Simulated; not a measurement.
Reactions of C$_{2}$H$_{9}$NSi$_{2}$ (`C=N[SiH](C)[SiH3]`).

Computed with an electronic-structure code on PBE0-D4/def2-TZVP structures; ΔE is electronic, products minus reactants. CCSD(T)/CBS adds triple-zeta CCSD(T) − MP2 to the extrapolated MP2 energy (def2 sets, frozen cores). This one scheme is used for every species, atoms too. DFT in def2-TZVPP. Open shells (•) are unrestricted, without spin–orbit coupling. Spin–orbit coupling would lower the free atoms: a little for C, Si. For As, Ge outer-core shells are correlated without core-valence functions, so the limit isn't a true one: a few kJ/mol of doubt a bond, and 10 to 20 or more in all where bonds break to atoms. Scalar relativity is left out up to krypton. One conformer a species, not always the lowest.

| reaction | CCSD(T)/CBS(def2) (kcal/mol) |
| --- | --- |
| `C=N[SiH](C)[SiH3]` + `O[SiH2][AlH2]` → `[AlH2][SiH2]O[SiH3]` + `C=N[SiH2]C` | -25.7 |
| `C=N[SiH](C)[SiH3]` + `CB[SiH3]` → `C[SiH]([SiH3])[SiH3]` + `C=NBC` | -24.4 |
| `C=N[SiH](C)[SiH3]` + `[AsH3]` → `C[SiH]([SiH3])[AsH2]` + `C=N` | -0.9 |
| `C=N[SiH](C)[SiH3]` + `NBCF` → `C[SiH]([SiH3])BN` + `C=NCF` | 18.7 |
| `C=N[SiH](C)[SiH3]` + `B[SiH2]N` → `B[SiH](C)[SiH3]` + `C=N[SiH2]N` | -5.5 |
| `C=N[SiH](C)[SiH3]` + `C#[C][GeH2][Cl]` → `C#[C][GeH2][SiH3]` + `C=N[SiH](C)Cl` | ? |
| `C=N[SiH](C)[SiH3]` + `C=CCS` → `C=CCS[SiH3]` + `C=N[SiH2]C` | -15.9 |
| `C=N[SiH](C)[SiH3]` + CH₃OH → `CO[SiH](C)[SiH3]` + `C=N` | -12.9 |
| `C=N[SiH](C)[SiH3]` → `NC1C[SiH2][SiH2]1` | ? |
| `C=N[SiH](C)[SiH3]` → 2 C• + 9 H• + N• + 2 Si• | ? |

Problem. Fill in the missing values. (Estimate.)

Solution. Computed: `C=N[SiH](C)[SiH3]` + `C#[C][GeH2][Cl]` → `C#[C][GeH2][SiH3]` + `C=N[SiH](C)Cl`: -17.4 kcal/mol; `C=N[SiH](C)[SiH3]` → `NC1C[SiH2][SiH2]1`: +14.8 kcal/mol; `C=N[SiH](C)[SiH3]` → 2 C• + 9 H• + N• + 2 Si•: +1172.6 kcal/mol.

Largest T1 diagnostic: 0.014, for `C=NBC`.

Wall-clock times of runs on species here (4 to 15 atoms): PBE0-D4/def2-TZVPP single point (24 runs), 0.35 to 7 s each on 2 to 4 threads, plus one NVIDIA H100 GPU for one of the runs; PBE0-D4/def2-TZVP vibrational analysis (16 runs), 4.7 s to 3.7 min each on 2 to 4 threads. They ran on various AMD EPYC, Arm Neoverse and Intel Xeon processors (where recorded). Some hosts and some GPUs were shared, so the times are rough. The program was a development build.
